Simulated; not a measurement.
All-electron atom: Fr LXIII in [Ar] 3d7 (the NIST ground configuration).

Calculated with a radial shooting solver on a logarithmic mesh with Libxc functionals: scalar-relativistic Kohn-Sham, LDA (Slater exchange, VWN5 correlation), spin-polarised, spherical densities, finite nucleus; open shells are filled with parallel spins first (spin-orbit coupling, left out, can overturn this in heavy ions); Fermi nuclear charge, rms radius 5.6951 fm.

Energy parts (eV):
total: -560114.53
kinetic: 656799.36
electron-nucleus: -1287564.45
Hartree: 77635.76
exchange-correlation: -6985.21

Orbitals (lengths in bohr, moments of r in powers of bohr):
| orbital | occ. | eigenvalue (eV) | <1/r> |
|---|---|---|---|
| 1s up | 1 | -105446.6 | 111.3 |
| 1s down | 1 | -105446.0 | 111.3 |
| 2s up | 1 | -22647.54 | 26.29 |
| 2s down | 1 | -22631.28 | 26.30 |
| 2p up | 3 | -19807.51 | 22.58 |
| 2p down | 3 | -19793.63 | 22.59 |
| 3s up | 1 | -8358.787 | 10.08 |
| 3s down | 1 | -8340.004 | 10.07 |
| 3p up | 3 | -7545.274 | 9.035 |
| 3p down | 3 | -7526.859 | 9.021 |
| 3d up | 5 | -6848.293 | 8.438 |
| 3d down | 2 | -6825.728 | 8.429 |
| 4s up | 0 | -4251.573 | 5.113 |
| 4s down | 0 | -4244.774 | 5.105 |
| 4p up | 0 | -3934.544 | 4.704 |
| 4p down | 0 | -3928.050 | 4.696 |

The highest occupied level is 3d down at -6825.7 eV. The density falls to 0.001 e/bohr^3 at r = 0.53 bohr. Summed over all electrons, <r^2> = 0.4198 bohr^2, which gives a Langevin (diamagnetic) susceptibility term of -0.332 x 10^-6 cm^3/mol. Spin moment in Bohr magnetons: 3. The spin density at the nucleus is -133.0 e/bohr^3 (1s -33.9, 2s -290.5, 3s 191.4). For comparison, the ionisation energy in NIST's Atomic Spectra Database is 6849 eV (theoretical). In exact Kohn-Sham theory the highest level is minus the ionisation energy, but local and semilocal functionals leave it too shallow, through self-interaction and a potential that decays too fast; potentials with the right tail come closer. The electron density at the nucleus is 4.411e+06 e/bohr^3 (large components only).

Timing: the calculation behind this took 0.15 s (wall time) on one thread (processor not recorded).
